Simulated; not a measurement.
Born–Oppenheimer molecular dynamics of Cl₃GeHO (6 atoms, charge 0, multiplicity 1). It starts from a relaxed structure.

Theory: RKS PBE/def2-SVP.

```json
{
 "ensemble": "NVT, Nosé–Hoover chain",
 "time step": "0.5 fs",
 "steps asked": "100",
 "set temperature": "200 K",
 "thermostat": "time constant 20 fs, chain length 1",
 "seed": "820975"
}
```

First frame:

```xyz
6
Properties=species:S:1:pos:R:3
Ge -0.019 -0.032 -0.019
O 0.039 -0.088 1.751
H -0.864 -0.132 2.126
Cl 2.023 0.009 -0.661
Cl -1.060 1.725 -0.715
Cl -1.027 -1.763 -0.823
```

Q: What does the run give?

A: The run went to its last step.

| Item | Value |
| --- | --- |
| steps done | 100 |
| time covered | 50 fs |
| mean temperature over the second half | 221 K |
| spread of the potential energy over the second half | 4.6 meV per atom |
| mean potential energy of the second half above the start | 13.1 meV per atom |

The conserved energy stayed within 0.032 meV per atom of its start (net change 0.018 meV per atom), so the integration is sound. The mean temperature of the second half is 10 % above the set value. A run of 0.05 ps of so small a system gives no equilibrium averages.

Q: What happens to the structure?

A: The same pairs are bonded in the first frame and the last. Pairs count as bonded within 1.25 times the sum of covalent radii (0.12 Å more for H–H). Another seed would give other details.

Q: How do temperature and energy run in time?

A: 
```json
{"time (fs)": "0", "T (K)": "200", "potential energy less start (eV)": "0.000", "conserved less start (meV/atom)": "0.00"}
{"time (fs)": "2.5", "T (K)": "184", "potential energy less start (eV)": "0.008", "conserved less start (meV/atom)": "0.01"}
{"time (fs)": "5", "T (K)": "148", "potential energy less start (eV)": "0.027", "conserved less start (meV/atom)": "0.01"}
{"time (fs)": "7.5", "T (K)": "112", "potential energy less start (eV)": "0.047", "conserved less start (meV/atom)": "0.01"}
{"time (fs)": "10", "T (K)": "93", "potential energy less start (eV)": "0.058", "conserved less start (meV/atom)": "0.02"}
{"time (fs)": "12.5", "T (K)": "101", "potential energy less start (eV)": "0.056", "conserved less start (meV/atom)": "0.01"}
{"time (fs)": "15", "T (K)": "117", "potential energy less start (eV)": "0.051", "conserved less start (meV/atom)": "0.01"}
{"time (fs)": "17.5", "T (K)": "135", "potential energy less start (eV)": "0.046", "conserved less start (meV/atom)": "0.00"}
{"time (fs)": "20", "T (K)": "137", "potential energy less start (eV)": "0.050", "conserved less start (meV/atom)": "0.01"}
{"time (fs)": "22.5", "T (K)": "133", "potential energy less start (eV)": "0.059", "conserved less start (meV/atom)": "0.01"}
{"time (fs)": "25", "T (K)": "128", "potential energy less start (eV)": "0.068", "conserved less start (meV/atom)": "0.02"}
{"time (fs)": "27.5", "T (K)": "139", "potential energy less start (eV)": "0.070", "conserved less start (meV/atom)": "0.01"}
{"time (fs)": "30", "T (K)": "165", "potential energy less start (eV)": "0.066", "conserved less start (meV/atom)": "0.01"}
{"time (fs)": "32.5", "T (K)": "202", "potential energy less start (eV)": "0.059", "conserved less start (meV/atom)": "0.02"}
{"time (fs)": "35", "T (K)": "248", "potential energy less start (eV)": "0.050", "conserved less start (meV/atom)": "0.01"}
{"time (fs)": "37.5", "T (K)": "278", "potential energy less start (eV)": "0.050", "conserved less start (meV/atom)": "0.02"}
{"time (fs)": "40", "T (K)": "285", "potential energy less start (eV)": "0.062", "conserved less start (meV/atom)": "0.01"}
{"time (fs)": "42.5", "T (K)": "258", "potential energy less start (eV)": "0.089", "conserved less start (meV/atom)": "0.02"}
{"time (fs)": "45", "T (K)": "236", "potential energy less start (eV)": "0.111", "conserved less start (meV/atom)": "0.02"}
{"time (fs)": "47.5", "T (K)": "222", "potential energy less start (eV)": "0.128", "conserved less start (meV/atom)": "0.03"}
{"time (fs)": "50", "T (K)": "235", "potential energy less start (eV)": "0.130", "conserved less start (meV/atom)": "0.02"}
```

Time of the run: 3 min on 2 threads of Arm Neoverse V1, on a shared host, peak memory 0.15 GiB.
